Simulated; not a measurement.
Results of a calculation; reference values are marked as such.
All-electron atom: the platinum ion Pt3+ in [Xe] 4f14 5d7. Code: a radial shooting solver on a logarithmic mesh with Libxc functionals. Model: scalar-relativistic Kohn-Sham, PBE, spin-polarised, spherical densities, point nucleus; open shells are filled with parallel spins first (spin-orbit coupling, left out, can overturn this in heavy ions).

Normalised radial functions P(r) = r R(r), r in bohr:

```
   r/bohr * 5s down, o 5p up, + 6s up (the largest magnitude, 1.21, reaches the edge; | marks zero, & curves that meet)
 0.000747                             o&
  0.00116                             o+*
 0.001815                             o+ *
 0.002841                             o+  *
 0.004412                             |o+ *
 0.006905                             |o+  *
  0.01081                             | & *
  0.01692                             |+* o
  0.02627                          * +|     o
  0.04111                      *   +  |     o
  0.06434                        *  + | o
  0.09991                       o     | +  *
   0.1564                     o       |   +     *
   0.2448                      *   +  |    o
   0.3831                *       +    |            o
   0.5948                      o      |     +       *
    0.931    o                        |     +                    *
    1.457             o     +         |           *
    2.263            +            o   | *
    3.541                     +       &
    5.543                            +&
```

5s down: eigenvalue -136.12 eV, 4 radial nodes at r = 0.0202, 0.0810, 0.210, 0.488 bohr, <r> = 0.947 bohr, 90 % of the charge inside 1.35 bohr. 5p up: eigenvalue -91.703 eV, 3 radial nodes at r = 0.0739, 0.214, 0.526 bohr, <r> = 1.09 bohr, 90 % of the charge inside 1.58 bohr. 6s up (empty): eigenvalue -32.971 eV, 5 radial nodes at r = 0.0202, 0.0809, 0.209, 0.474, 1.12 bohr, <r> = 2.32 bohr, 90 % of the charge inside 3.31 bohr.

The run behind this took 0.41 s of wall time on one thread (processor not recorded).
